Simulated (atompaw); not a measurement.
# Logarithmic derivatives: Md, PAW (atompaw)

```
Element                 : Md (Z = 101)
Generator               : atompaw 4.2.0.5
Type                    : PAW
Functional              : PBE
Relativity              : scalar-relativistic
Frozen core             : [Xe] 4f14 5d10
Valence charge          : 23
Reference configuration : 5f13 6s2 6p6 6d0 7s1 7p0 (charge +1)
Partial waves           : 6s (bound): rc 1.50 bohr; 7s (bound): rc 3.00 bohr; 6p (bound): rc 2.15 bohr; 7p (bound, empty): rc 3.00 bohr; 6d (bound, empty): rc 3.00 bohr; 6d channel at 0.55 Ry: rc 3.00 bohr; 5f (bound): rc 1.65 bohr; 5f channel at -0.45 Ry: rc 1.65 bohr
Local potential         : troulliermartins scheme with l = 4 at 1 Ry, radius 2.45 bohr
Core correction         : smooth core density matched at 2.55 bohr
Augmentation charge     : sinc compensation charge, radius 2.35 bohr; PAW radius 3.00 bohr; waves and projectors: custom rrkj gramschmidtortho
```

The phase is arctan(r·u′/u) with u = r·R(r), unwrapped; energies in Ry, scanned from -7 to 5 Ry. A pole is an energy at which the radial function vanishes at the test radius. The pseudo phase is shifted by a multiple of π to meet the all-electron one at the reference energy, and phase errors are pseudo minus all-electron; the curves can meet again beyond the range given. Levels narrower than the energy grid can be missing from the lists of poles.

```tsv
channel	radius (bohr)	reference energy (Ry)	poles, all-electron	poles, pseudo	unbroken range about the reference energy with phases within 0.05 rad	phase error 1 Ry above the reference energy (rad)
s	3.01	-0.71	-5.04, 1.27	-5.04, 0.97, 3.88	below 1.2	-0.019
p	3.01	-0.38	-2.25, 3.16	-2.25, 1.98	below 0.3	-0.129
d	3.01	-0.45	0.39	0.39	below 2.4	+0.000
f	3.01	-0.90	-0.87, 3.29	-0.87, 3.34	the whole range	+0.000
```

Phases in the s channel:

```json
{"E (Ry)": "-7.00", "all-electron": "1.431", "pseudo": "1.430"}
{"E (Ry)": "-6.52", "all-electron": "1.424", "pseudo": "1.423"}
{"E (Ry)": "-6.04", "all-electron": "1.415", "pseudo": "1.414"}
{"E (Ry)": "-5.56", "all-electron": "1.402", "pseudo": "1.401"}
{"E (Ry)": "-5.08", "all-electron": "-0.738", "pseudo": "-0.745"}
{"E (Ry)": "-4.60", "all-electron": "-1.742", "pseudo": "-1.744"}
{"E (Ry)": "-4.12", "all-electron": "-1.762", "pseudo": "-1.763"}
{"E (Ry)": "-3.64", "all-electron": "-1.782", "pseudo": "-1.784"}
{"E (Ry)": "-3.16", "all-electron": "-1.807", "pseudo": "-1.810"}
{"E (Ry)": "-2.68", "all-electron": "-1.843", "pseudo": "-1.846"}
{"E (Ry)": "-2.20", "all-electron": "-1.899", "pseudo": "-1.902"}
{"E (Ry)": "-1.72", "all-electron": "-1.999", "pseudo": "-2.003"}
{"E (Ry)": "-1.24", "all-electron": "-2.234", "pseudo": "-2.239"}
{"E (Ry)": "-0.76", "all-electron": "-3.052", "pseudo": "-3.053"}
{"E (Ry)": "-0.28", "all-electron": "-4.160", "pseudo": "-4.168"}
{"E (Ry)": "0.20", "all-electron": "-4.495", "pseudo": "-4.512"}
{"E (Ry)": "0.68", "all-electron": "-4.626", "pseudo": "-4.654"}
{"E (Ry)": "1.16", "all-electron": "-4.699", "pseudo": "-4.749"}
{"E (Ry)": "1.64", "all-electron": "-4.752", "pseudo": "-4.859"}
{"E (Ry)": "2.12", "all-electron": "-4.799", "pseudo": "-5.178"}
{"E (Ry)": "2.60", "all-electron": "-4.848", "pseudo": "-7.349"}
{"E (Ry)": "3.08", "all-electron": "-4.911", "pseudo": "-7.721"}
{"E (Ry)": "3.56", "all-electron": "-5.013", "pseudo": "-7.816"}
{"E (Ry)": "4.04", "all-electron": "-5.235", "pseudo": "-7.870"}
{"E (Ry)": "4.52", "all-electron": "-5.987", "pseudo": "-7.914"}
{"E (Ry)": "5.00", "all-electron": "-7.154", "pseudo": "-7.961"}
```

Time and hardware: the atompaw run behind this took 12 s on one thread (processor not recorded).
